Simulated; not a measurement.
The numbers below are computed, except where a source is named.
Q: These are the eigenvalues of the occupied orbitals of an atom or ion with whole-number occupations (hartree). Code: a radial shooting solver on a logarithmic mesh with Libxc functionals. Model: scalar-relativistic Kohn-Sham, SCAN, spin-polarised, spherical densities, finite nucleus; meta-GGA in the generalised Kohn-Sham scheme; Fermi nuclear charge, rms radius of each element as measured or else 0.836 A^(1/3) + 0.57 fm.

orbital  eigenvalue
1s down   -6096.404
1s up     -6096.404
2s up     -1210.830
2s down   -1210.828
2p up     -943.7878
2p down   -943.7858
3s up     -320.6249
3s down   -320.6244
3p up     -248.5387
3p down   -248.5379
3d up     -199.3398
3d down   -199.3382
4s up     -89.55155
4s down   -89.54862
4p up     -66.11841
4p down   -66.11629
4d up     -47.28258
4d down   -47.27995
4f up     -29.04372
4f down   -29.04104
5s up     -22.52179
5s down   -22.51246
5p up     -14.90055
5p down   -14.89401
5d up      -8.22879
5d down    -8.22343
6s up      -4.34213
6s down    -4.30817
6p up      -2.52605
6p down    -2.46941
5f up      -2.13339
5f down    -2.11739
6d up      -1.11477

Which element is it, and in what charge state? The configuration may be excited. Open shells, if any, are filled with parallel spins first.

A: Z = 106, seaborgium, charge +3: Sg3+ in [Rn] 5f14 6d3. The list shows which subshells hold electrons but not how many an open one holds; the 1s level, -6096.4 hartree, gives Z - s = 110.4 by -(Z - s)^2/2, which with screening and relativity narrows Z to a few neighbours, and the depths of the outer levels then fix element, charge and occupations together.

The calculation behind this needed 0.34 s on one thread (processor not recorded).
